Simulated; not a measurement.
`C=NC[SiH3]` + `[OH][SbH2]` → `C=NC[O][SbH2]` + SiH₄  (substitution at a C–Si bond)

Gas-phase electronic energies from the program, PBE0-D4/def2-TZVP geometries. CCSD(T)/CBS is the MP2 limit (def2-TZVPP, def2-QZVPP) plus CCSD(T) − MP2 in def2-TZVPP, frozen cores. This one scheme is used for every species. Functionals use def2-TZVPP. Elements past krypton have def2 core potentials. For Sb outer-core shells are correlated without core-valence functions, which leaves a few kJ/mol of doubt a bond. Each species was taken in one conformer, which may not be the lowest.

`C=NC[SiH3]`:

Z-matrix (Å, degrees):
```
C
N 1 1.436
Si 1 1.892 2 109.5
H 1 1.095 2 109.0 3 -116.7
H 1 1.102 2 113.6 3 122.8
C 2 1.259 1 118.6 3 -110.8
H 3 1.484 1 110.5 2 -58.1
H 3 1.487 1 109.5 2 62.6
H 3 1.488 1 108.9 2 -178.2
H 6 1.089 2 119.2 1 178.4
H 6 1.099 2 123.3 1 -1.8
```

`[OH][SbH2]`:

```xyz
5

O     0.148   -0.874   -0.822
Sb    0.394    0.512    0.562
H     0.999   -1.254   -1.053
H    -0.628    1.649   -0.211
H    -0.913   -0.034    1.524
```

`C=NC[O][SbH2]`:

Z-matrix (Å, degrees):
```
C
N 1 1.436
O 1 1.399 2 117.2
H 1 1.097 2 106.5 3 120.2
H 1 1.100 2 106.3 3 -126.1
C 2 1.259 1 119.4 3 -3.0
Sb 3 1.980 1 118.4 2 -90.4
H 6 1.089 2 118.6 1 -179.5
H 6 1.094 2 123.5 1 -0.3
H 7 1.717 3 95.4 1 117.4
H 7 1.711 3 92.4 1 -151.9
```

SiH₄:

Z-matrix (Å, degrees):
```
Si
H 1 1.485
H 1 1.485 2 109.5
H 1 1.485 2 109.5 3 -120.0
H 1 1.485 2 109.5 3 120.0
```

**Question.** Is it downhill or uphill in electronic energy at CCSD(T)/CBS, and by how much? (An estimate is asked.)

**Answer.** Computed: Uphill: ΔE = +12.3 kcal/mol.

**Question.** What do these levels give: B2PLYP, PBE, PBE0, HF/def2-TZVPP, CCSD(T)/def2-TZVPP, CCSD/CBS(def2)? (Best estimate.)

**Answer.** The calculation gave: B2PLYP 12.1, PBE 12.8, PBE0 12.9, HF/def2-TZVPP 10.6, CCSD(T)/def2-TZVPP 11.2, CCSD/CBS(def2) 12.6 kcal/mol.

Largest T1 diagnostic among the species: 0.014.

The D4 term adds −1.2 kcal/mol with B3LYP and −0.7 kcal/mol with PBE0; it sums over pairs of atoms, weighted by their polarisabilities, and B3LYP, whose exchange is more repulsive, gets the larger term.

B3LYP here is the variant with VWN-RPA as its local correlation; programs differ in this.

Wall times of runs on species here (5 to 11 atoms): PBE0-D4/def2-TZVPP single point (4 runs), 0.45 to 3.9 s each on 2 to 4 threads; CCSD(T)/def2-QZVPP single point, 12 s on 2 threads; MP2/def2-QZVPP single point (3 runs), 4.6 to 39 s each on 2 to 4 threads; PBE0-D4/def2-TZVP relaxation (4 runs), 2 to 65 s each on 2 to 4 threads; PBE0-D4/def2-TZVP vibrational analysis (3 runs), 9 s to 3.3 min each on 2 threads; CCSD(T)/def2-TZVPP single point (4 runs), 1 s to 7.4 min each on 2 to 4 threads. They ran on Arm Neoverse V1 or Arm Neoverse V2 (where recorded). Some hosts were shared, and the program was a development build.
